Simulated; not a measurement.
The rubidium ion Rb+, configuration [Kr].

All-electron calculation, scalar-relativistic Kohn-Sham, BLYP, spin-unpolarised, spherical densities, finite nucleus; Fermi nuclear charge, rms radius 4.2036 fm. Program: a radial shooting solver on a logarithmic mesh with Libxc functionals.

Energy parts (Ry):
| part | energy |
|---|---|
| total | -5962.96182 |
| kinetic | 6107.22321 |
| electron-nucleus | -14354.38597 |
| Hartree | 2486.23902 |
| exchange-correlation | -202.03809 |

Orbitals (lengths in bohr, moments of r in powers of bohr; <r^-3> diverges for s and p1/2):
[
 {"orbital": "1s", "occ.": "2", "eigenvalue (Ry)": "-1105.608", "<r^-3>": "-", "<1/r>": "37.88", "<r^2>": "0.002187"},
 {"orbital": "2s", "occ.": "2", "eigenvalue (Ry)": "-148.0487", "<r^-3>": "-", "<1/r>": "8.432", "<r^2>": "0.03729"},
 {"orbital": "2p", "occ.": "6", "eigenvalue (Ry)": "-131.3139", "<r^-3>": "1645", "<1/r>": "8.241", "<r^2>": "0.02942"},
 {"orbital": "3s", "occ.": "2", "eigenvalue (Ry)": "-22.30082", "<r^-3>": "-", "<1/r>": "2.807", "<r^2>": "0.2997"},
 {"orbital": "3p", "occ.": "6", "eigenvalue (Ry)": "-16.93574", "<r^-3>": "249.4", "<1/r>": "2.654", "<r^2>": "0.3148"},
 {"orbital": "3d", "occ.": "10", "eigenvalue (Ry)": "-8.05753", "<r^-3>": "30.92", "<1/r>": "2.390", "<r^2>": "0.3385"},
 {"orbital": "4s", "occ.": "2", "eigenvalue (Ry)": "-2.75511", "<r^-3>": "-", "<1/r>": "0.9236", "<r^2>": "2.404"},
 {"orbital": "4p", "occ.": "6", "eigenvalue (Ry)": "-1.57842", "<r^-3>": "24.49", "<1/r>": "0.7723", "<r^2>": "3.426"}
]

The highest occupied level is 4p at -21.476 eV. For comparison, the ionisation energy in NIST's Atomic Spectra Database is 27.290 eV (measured). In exact Kohn-Sham theory the highest level is minus the ionisation energy, but local and semilocal functionals leave it too shallow, through self-interaction and a potential that decays too fast; potentials with the right tail come closer.

Cost: the run behind this needed 0.1 s of wall time on one thread (processor not recorded).
